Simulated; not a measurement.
Gas-phase electronic energies from the program, PBE0-D4/def2-TZVP geometries. CBS: MP2 limit from def2 TZ/QZ plus the TZ coupled-cluster correction, frozen cores. DFT in def2-TZVPP. B3LYP here is the variant with VWN-RPA as its local correlation; programs differ in this. For Ge outer-core shells are correlated without core-valence functions, which leaves a few kJ/mol of doubt a bond. Scalar relativity is left out up to krypton. Each species was taken in one conformer, which may not be the lowest.

Consider the redistribution: `[OH][GeH2][NH][SiH](O)Cl` + `C[SiH2][SiH](O)O` → `C[SiH2][SiH](O)Cl` + `[OH][GeH2][NH][SiH](O)O`.

| level | ΔE (kJ/mol) | difference from CCSD(T)/CBS |
| --- | --- | --- |
| PBE-D4 | -15.8 | -0.2 |
| r2SCAN-D4 | -16.7 | -1.1 |
| PBE0-D4 | -15.9 | -0.3 |
| B3LYP-D4 | -15.4 | 0.2 |
| ωB97X-V | -15.4 | 0.2 |
| B2PLYP | -15.2 | 0.4 |
| r2SCAN | -16.6 | -1.0 |
| PBE0 | -15.4 | 0.2 |
| B3LYP | -14.5 | 1.1 |
| HF/def2-TZVPP | -14.6 | 1.0 |
| CCSD/def2-TZVPP | -15.8 | -0.2 |
| CCSD(T)/def2-TZVPP | -16.1 | -0.5 |
| MP2/def2-QZVPP | -15.8 | -0.2 |
| HF/CBS(def2) | -14.2 | 1.4 |
| MP2/CBS(def2) | -15.8 | -0.2 |
| CCSD/CBS(def2) | -15.3 | 0.3 |
| CCSD(T)/CBS | -15.6 | 0 |

Largest T1 diagnostic among the species: 0.012.

CCSD(T)/CBS has its own doubt, a few kJ/mol and more with outer-core shells, so smaller differences from it don't rank the levels.

Wall-clock times of runs on species here (12 to 13 atoms): PBE-D4/def2-TZVPP single point (4 runs), 1.5 to 15 s each on 2 to 4 threads, plus one NVIDIA H100 GPU for 3 of the runs; PBE0-D4/def2-TZVP vibrational analysis, 3.2 min on 4 threads. They ran on AMD EPYC 7R13 or Arm Neoverse V2. The hosts and some GPUs were shared, and the program was a development build.
